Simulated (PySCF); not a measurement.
CH5AlSe. Atoms are numbered in the order given.

```xyz
8

Al    -0.6589    -1.0620     0.0000
H     -2.2318    -1.2489     0.0000
C      0.6180    -2.5346     0.0000
H      0.4740    -3.1797     0.8844
H      0.4740    -3.1797    -0.8844
H      1.6651    -2.1920     0.0000
Se     0.1661     1.0917     0.0000
H     -1.1699     1.6964     0.0000
```
Charge 0, spin multiplicity 1.

Coordinates come from a ωB97X-D3(BJ)/def2-SVP optimisation. The values are those of a single conformer.

Method: r2SCAN/def2-TZVPD run with PySCF.

Mulliken values depend strongly on the basis, most of all with diffuse functions as here. ESP charges are fitted to the potential on shells at 1.4 to 2.0 van der Waals radii. Atomic charges (e):

```
atom  Mulliken  ESP fit  meta-Löwdin    IAO
----  --------  -------  -----------  -----
Al1       0.51     0.61         0.61   0.77
H2       -0.16    -0.24        -0.15  -0.21
C3       -0.76    -0.44        -0.66  -0.83
H4        0.20     0.09         0.14   0.16
H5        0.20     0.09         0.14   0.16
H6        0.20     0.11         0.13   0.16
Se7      -0.37    -0.35        -0.28  -0.30
H8        0.18     0.12         0.09   0.08
```
